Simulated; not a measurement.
Trial structure: C2H8AlN (intended: SMILES NC[CH2][AlH2]), torsions set: N1-C2-C3-Al4 = 120 deg, H5-N1-C2-C3 = 180 deg, C2-C3-Al4-H11 = 60 deg.

```xyz
12

N     -1.4283     0.1321    -1.2656
C     -0.1445    -0.3730    -0.7842
C      0.5077     0.6097     0.1930
Al     0.7933    -0.2308     1.9866
H     -1.8391    -0.5659    -1.9277
H     -1.2648     1.0177    -1.7978
H     -0.3076    -1.3509    -0.2808
H      0.5270    -0.5388    -1.6547
H      1.4952     0.9361    -0.1965
H     -0.1421     1.5001     0.3287
H      1.7133    -1.5287     2.1214
H      0.0900     0.3924     3.2775
```
Charge 0, spin multiplicity 1.

Method: PBE0/def2-TZVP, restricted.

After 20 energy evaluations the energy has fallen by 27.08 kJ/mol and the intended bonds are there. The end point (C1): minimum. The set torsions now read 171, 177, -8°.

Final geometry:
```xyz
12

N     -1.1760     0.1937    -1.6777
C     -0.2810    -0.4234    -0.7072
C      0.0576     0.5397     0.4180
Al     1.0388    -0.1928     1.9458
H     -1.3658    -0.4370    -2.4478
H     -0.7442     1.0215    -2.0716
H     -0.7941    -1.3032    -0.3037
H      0.6542    -0.7991    -1.1550
H      0.6202     1.3992     0.0258
H     -0.8744     0.9753     0.8082
H      1.2859    -1.7588     2.0871
H      1.5789     0.7849     3.0780
```

Another start of this set ends 81.2 kJ/mol lower at this level (bonds 1 Al–C, 2 Al–H, 1 Al–N, 1 C–C, 4 C–H, 1 C–N, 2 H–N; C1). Bonds are judged by distance (1.2 times the sum of covalent radii, 1.32 for bridging hydrogen, 1.5 where pieces are held stiffly; atoms across a flat four-ring of two O, N, S or halogen bridges, and doubly bridged s-block atoms, are not joined).
